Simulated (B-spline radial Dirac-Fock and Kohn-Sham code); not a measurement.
Binding energies of Th⁺

System: the Th⁺ ion in the configuration [Rn] 7s2 7p1 (not the ground configuration); nuclear rms radius 5.7848 fm (A = 232).

Input of the calculation (task.json; shells as n, l, electrons):

```json
{"items": [{
  "Z": 90,
  "q": 1,
  "cfg": [[1, 0, 2], [2, 0, 2], [2, 1, 6], [3, 0, 2], [3, 1, 6], [3, 2, 10], [4, 0, 2], [4, 1, 6], [4, 2, 10], [4, 3, 14], [5, 0, 2], [5, 1, 6], [5, 2, 10], [6, 0, 2], [6, 1, 6], [7, 0, 2], [7, 1, 1]],
  "A": 232,
  "rrms": 5.7848,
  "do": ["binding"]
}]}
```

Command: `python xray_run.py task.json out`

Calculated with an atomic code on a B-spline grid, using ΔSCF Dirac-Fock with Breit, self-energy and vacuum polarisation, finite nucleus, configuration average. No correlation. Energies are counted from the vacuum level.

All terms are in eV, carry their sign (relaxation lowers the binding energy) and add up to the binding energy; ⟨r⟩ is the mean radius of the orbital in the initial state.

| subshell | −ε (Koopmans) | relaxation | Breit | QED | binding energy | ⟨r⟩ (bohr) |
| --- | --- | --- | --- | --- | --- | --- |
| 1s | 110445.8 | -102.17 | -444.46 | -236.79 | 109662.4 | 0.014 |
| 2s | 20651.8 | -60.87 | -54.38 | -38.58 | 20497.9 | 0.058 |
| 2p1/2 | 19872.0 | -66.57 | -90.02 | -2.57 | 19712.9 | 0.048 |
| 2p3/2 | 16435.0 | -60.88 | -48.89 | -4.87 | 16320.3 | 0.057 |
| 3s | 5265.3 | -33.98 | -10.54 | -9.05 | 5211.7 | 0.152 |
| 3p1/2 | 4912.3 | -35.53 | -17.92 | -0.85 | 4858.0 | 0.143 |
| 3p3/2 | 4116.6 | -32.41 | -9.00 | -1.27 | 4073.9 | 0.161 |
| 3d3/2 | 3556.4 | -36.05 | -7.78 | 0.68 | 3513.2 | 0.139 |
| 3d5/2 | 3394.4 | -35.01 | -5.07 | 0.27 | 3354.6 | 0.144 |
| 4s | 1376.3 | -15.20 | -2.29 | -2.35 | 1356.5 | 0.331 |
| 4p1/2 | 1217.2 | -15.34 | -4.05 | -0.14 | 1197.7 | 0.330 |
| 4p3/2 | 1009.5 | -13.71 | -1.69 | -0.26 | 993.9 | 0.365 |
| 4d3/2 | 753.9 | -13.94 | -1.17 | 0.22 | 739.1 | 0.363 |
| 4d5/2 | 715.2 | -13.45 | -0.53 | 0.12 | 701.4 | 0.374 |
| 4f5/2 | 378.7 | -14.12 | 0.14 | 0.20 | 364.9 | 0.367 |
| 4f7/2 | 369.0 | -13.86 | 0.42 | 0.16 | 355.7 | 0.372 |
| 5s | 325.2 | -5.78 | -0.41 | -0.53 | 318.5 | 0.702 |
| 5p1/2 | 262.1 | -5.57 | -0.76 | 0.01 | 255.7 | 0.733 |
| 5p3/2 | 214.6 | -4.91 | -0.22 | -0.02 | 209.5 | 0.808 |
| 5d3/2 | 118.6 | -4.35 | -0.06 | 0.07 | 114.3 | 0.914 |
| 5d5/2 | 111.5 | -4.17 | 0.05 | 0.06 | 107.4 | 0.942 |
| 6s | 66.48 | -1.70 | -0.06 | -0.10 | 64.62 | 1.544 |
| 6p1/2 | 45.62 | -1.62 | -0.11 | 0.01 | 43.90 | 1.706 |
| 6p3/2 | 36.75 | -1.34 | -0.01 | 0.01 | 35.40 | 1.907 |
| 7s | 13.12 | -0.23 | -0.01 | -0.01 | ? | 3.741 |
| 7p | 8.93 | -0.11 | -0.01 | 0.00 | 8.83 | 4.874 |

Task: Which binding energy belongs in the row of 7s?

Result: 12.87 eV, the sum of the terms in that row (to rounding).

For the deepest level, K (1s), the Breit terms make up -0.405 % of the binding energy, QED -0.216 % and orbital relaxation -0.093 %.

Spin-orbit splittings: 2p 3392.6 eV, 3p 784.1 eV, 3d 158.6 eV, 4p 203.8 eV, 4d 37.68 eV, 4f 9.24 eV, 5p 46.27 eV, 5d 6.87 eV.
